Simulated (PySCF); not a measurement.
The aim was a calculation of C4H12Si, triplet, at the geometry of the source list (a higher spin typed on purpose: for a closed-shell molecule this is an excited state) (in this run its highest filled SCF level lies above zero, so its values depend strongly on the basis, on diffuse functions most of all) with MP2/STO-3G (PySCF).

PySCF was given this input:
```python
from pyscf import gto, scf, mp

mol = gto.Mole()
mol.atom = '''
    C    -0.40850000   -1.21310000   -1.41620000
    Si   -0.00000000   -0.00000000    0.00000000
    C     0.00820000    1.78590000   -0.67430000
    C    -1.31830000   -0.15620000    1.37180000
    C     1.71870000   -0.41660000    0.71880000
    H    -1.38230000   -1.00360000   -1.84870000
    H    -0.42140000   -2.24090000   -1.06610000
    H     0.32380000   -1.14990000   -2.21550000
    H     0.23780000    2.50350000    0.10760000
    H    -0.95720000    2.05610000   -1.09180000
    H     0.74890000    1.90980000   -1.45860000
    H    -2.31050000    0.07470000    0.99580000
    H    -1.34960000   -1.16260000    1.77840000
    H    -1.11550000    0.52210000    2.19510000
    H     1.74890000   -1.42830000    1.11220000
    H     2.49410000   -0.33730000   -0.03730000
    H     1.98300000    0.25640000    1.52890000
'''
mol.basis = 'stoo-3g'
mol.spin = 2
mol.verbose = 4
mol.build()

mf = scf.UHF(mol)
mf.kernel()

pt = mp.MP2(mf)
pt.kernel()
print('E(MP2) = %.10f' % pt.e_tot)
mf.analyze()
```

Output, abridged:

```
Traceback (most recent call last):
  File "site-packages/pyscf/gto/basis/__init__.py", line 695, in load
  File "site-packages/basis_set_exchange/api.py", line 213, in get_basis
  File "site-packages/basis_set_exchange/api.py", line 84, in _get_basis_metadata
KeyError: 'Basis set stoo-3g does not exist'

During handling of the above exception, another exception occurred:

Traceback (most recent call last):
  File "input.py", line 26, in <module>
  File "site-packages/pyscf/gto/mole.py", line 2563, in build
  File "site-packages/pyscf/gto/mole.py", line 458, in format_basis
  File "site-packages/pyscf/gto/mole.py", line 493, in converter
  File "site-packages/pyscf/gto/mole.py", line 486, in load
  File "site-packages/pyscf/gto/basis/__init__.py", line 698, in load
pyscf.lib.exceptions.BasisNotFoundError: stoo-3g
```

### Question
Diagnose this run.

### Answer
The basis name is misspelt as stoo-3g. The program stops before any SCF cycle: `pyscf.lib.exceptions.BasisNotFoundError: stoo-3g`. Mend: type STO-3G.
```diff
 '''
-mol.basis = 'stoo-3g'
+mol.basis = 'sto-3g'
 mol.spin = 2
```
The mended run converges to -442.09468 Eh.
